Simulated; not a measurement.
Input file:

```yaml
crystal:
  periodic: [false, false, false]
  atoms:
    - { symbol: Al, position_ang: [-0.104788, -0.234149, 0.147133] }
    - { symbol: C, position_ang: [-0.03603, -0.017554, 2.168153] }
    - { symbol: H, position_ang: [-0.981211, 0.503813, 2.425722] }
    - { symbol: H, position_ang: [0.06167, -0.807527, 2.954808] }
    - { symbol: H, position_ang: [0.820098, 0.662785, 2.355866] }
    - { symbol: Cl, position_ang: [1.612802, 0.380656, -0.918308] }
    - { symbol: Cl, position_ang: [-1.99908, 0.00986, -0.756162] }
    - { symbol: F, position_ang: [0.107211, -2.108436, 0.638041] }
    - { symbol: H, position_ang: [0.088925, -1.549148, 1.529948] }
basis:
  gaussian: { orbitals: def2-SVP }
hamiltonian:
  xc: pbe
  dispersion: d4
md:
  timestep: 0.5
  n_steps: 200
  ensemble: nve
  temperature: 300.0
  initial_velocities: maxwell_boltzmann
  seed: 8662
```

Run as:

```bash
$ dft run input.yaml --threads 2 --pin off --max-ram 3072MiB --backend cpu --events-out ev --progress --plain --runs-dir out
```

Hardware: 2 threads of Arm Neoverse V2 (shared host).

Roughly how long does this run take, and how much memory?

5.7 min, with a peak of 0.14 GiB, for 201 ionic steps.
